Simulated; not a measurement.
Reactions of CH6BFOSi, SMILES `CB(F)[SiH2]O`.

Gas-phase electronic energies from the program, PBE0-D4/def2-TZVP geometries. CBS: MP2 limit from def2 TZ/QZ plus the TZ coupled-cluster correction, frozen cores. This one scheme is used for every species. Functionals use def2-TZVPP. B3LYP here is the variant with VWN-RPA as its local correlation; programs differ in this. For Br, Mg outer-core shells are correlated without core-valence functions, which leaves a few kJ/mol of doubt a bond. Scalar relativity is left out up to krypton. One conformer a species, not always the lowest.

| reaction | r2SCAN-D4 (kJ/mol) | MP2/CBS(def2) (kJ/mol) | B3LYP-D4 (kJ/mol) | ωB97M-V (kJ/mol) |
| --- | --- | --- | --- | --- |
| `CB(F)[SiH2]O` + `OC=S` → `O[SiH2]OC=S` + `CBF` | -132 | -149 | -137 | -139 |
| `CB(F)[SiH2]O` + H₂ → `CB(F)[SiH3]` + H₂O | 61 | 63 | 59 | 58 |
| `CB(F)[SiH2]O` → `OBC(F)[SiH3]` | 172 | 180 | 167 | 165 |
| `CB(F)[SiH2]O` + HCl → `CB(Cl)[SiH2]O` + H–F | 42 | 27 | 44 | 43 |
| `CB(F)[SiH2]O` + `S[SiH](Cl)Cl` → `O[SiH2]S[SiH](Cl)Cl` + `CBF` | -116 | -130 | -114 | -118 |
| `CB(F)[SiH2]O` + `[AlH3]` → `CB(F)[SiH2][AlH2]` + H₂O | 53 | 64 | 63 | 67 |
| `CB(F)[SiH2]O` + `[MgH][Br]` → `O[SiH2]B(F)Br` + `[CH3][MgH]` | 145 | 139 | 143 | 146 |
| `CB(F)[SiH2]O` + `[NH2][ZnH]` → `O[SiH2][NH][ZnH]` + `CBF` | -123 | -134 | -120 | -128 |
| `CB(F)[SiH2]O` + NH₃ → `CB(N)[SiH2]O` + H–F | 8 | -5 | 7 | 7 |
| `CB(F)[SiH2]O` + `C=N` → `C=NB(C)F` + silanol | -120 | -122 | -121 | -118 |

Q: Give the CCSD(T)/CBS values in the same order. (Best estimate.)

A: Computed: -140, 56, 174, 35, -117, 57, 141, -128, 1, -113 kJ/mol.

Largest T1 diagnostic: 0.018, for `OC=S`.

Wall times of runs on species here (2 to 13 atoms): PBE0-D4/def2-TZVPP single point (25 runs), 0.05 to 3.4 s each on 2 to 4 threads, plus one NVIDIA H100 GPU for one of the runs; PBE0-D4/def2-TZVP vibrational analysis (18 runs), 0.15 s to 2.4 min each on 2 to 4 threads. They ran on various AMD EPYC, Arm Neoverse and Intel Xeon processors (where recorded). Some hosts and some GPUs were shared with other jobs. The program was a development build.
